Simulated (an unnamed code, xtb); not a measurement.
One start relaxed at several levels (xtb for GFN2-xTB, else the unnamed code in def2-TZVP; correlated levels with the program's default frozen cores; the unnamed code runs unrestricted): CH2F, start shape: trigonal planar.

```xyz
4

C     -0.0571     0.0348    -0.0075
H     -0.1156     0.8503    -0.7560
H     -0.9395    -0.2076     0.6183
F      1.1124    -0.6776     0.1452
```
Charge 0, spin multiplicity 2.

The start has about C2v symmetry, which a relaxation tends to keep; saddle points are then followed down their imaginary modes, and whether a run stops on one can hang on numerical noise. Bonds are judged by distance (1.2 times the sum of covalent radii, 1.32 for bridging hydrogen, 1.5 where pieces are held stiffly; atoms across a flat four-ring of two O, N, S or halogen bridges, and doubly bridged s-block atoms, are not joined).

The multiplicity alone is fixed; the levels may sit in different spatial states.

```tsv
level	first stationary point	lowering from it (kcal/mol)	final structure	point group	C–F bonds (Å)	C–H bonds (Å)	lowest mode (cm⁻¹)	rough cost (core-s, shared machine)
GFN2-xTB	first-order saddle, 239i cm⁻¹	0.0	same bonds, slightly pyramidal	Cs	1.332	1.071	331	-
HF	first-order saddle, 625i cm⁻¹	0.9	same bonds, pyramidal, angles summing to 351°	Cs	1.323	1.073	795	7
r2SCAN	first-order saddle, 354i cm⁻¹	0.2	same bonds, slightly pyramidal	Cs	1.340	1.082	482	30
MP2	first-order saddle, 506i cm⁻¹	0.5	same bonds, pyramidal, angles summing to 352°	Cs	1.339	1.079	661	20
CCSD(T)	minimum	0.0	same bonds, pyramidal, angles summing to 353°	Cs	1.341	1.082	616	300
```

GFN2-xTB: This xTB method has no spin polarisation; the multiplicity only sets the occupations.
HF, r2SCAN: At the end point <S²> = 0.76.
MP2, CCSD(T): At the end point <S²> of the reference = 0.76.
CCSD(T): The run left the plane of its flat start without a push: numerical noise or an electronic solution of lower symmetry broke it.
